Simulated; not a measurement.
Values are calculated unless marked as measured or tabulated.
Trend from Ac2+ to Lr2+: ionisation energy by Delta-SCF between NIST ground configurations, and size. Level of theory: scalar-relativistic Kohn-Sham, PBEsol, spin-polarised, spherical densities, finite nucleus; open shells are filled with parallel spins first (spin-orbit coupling, left out, can overturn this in heavy ions); Fermi nuclear charge, rms radius of each element as measured or else 0.836 A^(1/3) + 0.57 fm (a radial shooting solver on a logarithmic mesh with Libxc functionals).

species,configuration,configuration of the ion,IE (eV),NIST (eV),kind,-e(HOMO) (eV),outermost,<r> outermost (bohr),r at 0.001 e/bohr^3 (bohr)
Ac2+,[Rn] 7s1,[Rn],17.665,17.44,semi-emp.,15.059 (7s),7s,3.67,4.52
Th2+,[Rn] 5f1 6d1,[Rn] 5f1,17.819,18.32,semi-emp.,14.076 (5f),6d,2.84,4.12
Pa2+,[Rn] 5f2 6d1,[Rn] 5f2,18.250,18.6,semi-emp.,14.481 (6d),6d,2.76,4.07
U2+,[Rn] 5f4,[Rn] 5f3,20.184,19.8,exp.,14.129 (5f),6p,1.85,3.82
Np2+,[Rn] 5f5,[Rn] 5f4,21.539,19.7,semi-emp.,15.258 (5f),6p,1.81,3.77
Pu2+,[Rn] 5f6,[Rn] 5f5,22.819,21.1,semi-emp.,16.325 (5f),6p,1.78,3.72
Am2+,[Rn] 5f7,[Rn] 5f6,24.036,21.7,semi-emp.,17.339 (5f),6p,1.75,3.67
Cm2+,[Rn] 5f8,[Rn] 5f7,21.441,20.1,semi-emp.,14.877 (5f),6p,1.72,3.64
Bk2+,[Rn] 5f9,[Rn] 5f8,22.790,21.6,semi-emp.,16.030 (5f),6p,1.69,3.60
Cf2+,[Rn] 5f10,[Rn] 5f9,24.066,22.4,semi-emp.,17.116 (5f),6p,1.66,3.56
Es2+,[Rn] 5f11,[Rn] 5f10,25.278,22.7,semi-emp.,18.147 (5f),6p,1.63,3.53
Fm2+,[Rn] 5f12,[Rn] 5f11,26.436,23.2,semi-emp.,19.129 (5f),6p,1.60,3.49
Md2+,[Rn] 5f13,[Rn] 5f12,27.544,24.3,semi-emp.,20.068 (5f),6p,1.57,3.46
No2+,[Rn] 5f14,[Rn] 5f13,28.609,25.8,semi-emp.,20.969 (5f),6p,1.55,3.42
Lr2+,[Rn] 5f14 7s1,[Rn] 5f14,21.991,21.80,theory,18.677 (7s),7s,2.97,4.01

Reference values: NIST Atomic Spectra Database (exp. = measured, semi-emp. = semi-empirical, theory = theoretical value adopted there). Open shells are spherical and high-spin; term and fine-structure splittings are not resolved. Spin-orbit splitting is averaged out at the scalar-relativistic level.

Cost: 30 timed runs behind this took 0.38 to 0.53 s of wall time each (median 0.45 s), on one thread (processor not recorded).
